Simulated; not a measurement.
Question: Es XI, configuration [Hg] 5f7 6p2 (the NIST ground configuration). Method: Dirac Kohn-Sham, BLYP, spin-unpolarised, spherical densities, finite nucleus; open shells fill j = l - 1/2 first; Fermi nuclear charge, rms radius 5.85 fm (estimated from 0.836 A^(1/3) + 0.57 fm); computed with a radial shooting solver on a logarithmic mesh with Libxc functionals. Some entries of the table are withheld. Estimate them.

| orbital | occ. | eigenvalue (hartree) | <r^2> (bohr^2) |
|---|---|---|---|
| 1s1/2 | 2 | -5099.280 | 0.0002116 |
| 2s1/2 | 2 | (1) | 0.003075 |
| 2p1/2 | 2 | -953.6443 | 0.002077 |
| 2p3/2 | 4 | -749.6778 | 0.003233 |
| 3s1/2 | 2 | -258.6240 | 0.01996 |
| 3p1/2 | 2 | -244.0882 | 0.01776 |
| 3p3/2 | 4 | -196.1949 | 0.02379 |
| 3d3/2 | 4 | -173.2161 | 0.01768 |
| 3d5/2 | 6 | -163.9413 | 0.01926 |
| 4s1/2 | 2 | -72.88534 | 0.09114 |
| 4p1/2 | 2 | -66.11863 | 0.08992 |
| 4p3/2 | 4 | -53.16867 | 0.1158 |
| 4d3/2 | 4 | -42.44706 | 0.1129 |
| 4d5/2 | 6 | -40.13413 | 0.1208 |
| 4f5/2 | 6 | -26.00941 | 0.1098 |
| 4f7/2 | 8 | -25.37061 | 0.1135 |
| 5s1/2 | 2 | -21.11317 | 0.3723 |
| 5p1/2 | 2 | -18.32131 | 0.3963 |
| 5p3/2 | 4 | -14.96041 | 0.5075 |
| 5d3/2 | 4 | -10.83650 | 0.6047 |
| 5d5/2 | 6 | -10.32608 | 0.6468 |
| 6s1/2 | 2 | (2) | 1.535 |
| 6p1/2 | 2 | -6.41100 | 1.754 |
| 5f5/2 | 6 | -5.68043 | 1.020 |
| 6p3/2 | 0 | -5.64076 | 2.201 |
| 5f7/2 | 1 | -5.59079 | 1.054 |
| 6d3/2 | 0 | -4.33129 | 2.985 |
| 6d5/2 | 0 | -4.22482 | 3.145 |
| 7s1/2 | 0 | -3.74952 | 5.104 |

Answer: 
(1) 2s1/2 eigenvalue (hartree): -984.7261
(2) 6s1/2 eigenvalue (hartree): -7.37196

Time and hardware: the calculation behind this needed 0.18 s of wall time on one thread (processor not recorded).
